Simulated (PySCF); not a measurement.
# Working out the ionisation energy of Rn

Rn [Rn] (1S) → Rn⁺ [Xe] 4f14 5d10 6s2 6p5 (2P). All numbers are calculated (PySCF 2.14, the spin-free X2C one-electron Hamiltonian (Gaussian nucleus), in x2c-TZVPPall with one added diffuse shell each of s, p, d, f type (12s8p7d4f, 99 functions)). Frozen: [Kr] 4d10 4f14. Energies in hartree (1 hartree = 27.21139 eV):

```tsv
part	Rn (lower)	Rn⁺ (upper)
UHF	-23556.051694	-23555.655856
CCSD correlation	-0.599283	-0.572284
(T)	-0.012220	-0.010229
```

Problem. What does Hartree-Fock give?

Solution. (-23555.655856) − (-23556.051694) = 0.395838 hartree = 10.771 eV.

Problem. What do CCSD and CCSD(T) give?

Solution. The CCSD correlation energies differ by 0.026999 hartree = 0.735 eV and the triples by 0.001991 hartree = 0.054 eV, so CCSD gives 11.506 eV and CCSD(T) 11.560 eV.

A first-order spin-orbit estimate adds -1.121 eV to CCSD(T) (valence and next inner shell), giving 10.439 eV against 10.748 eV (measured; NIST Atomic Spectra Database, ionization energies).

What remains against the reference includes basis incompleteness, the frozen core and higher excitations.
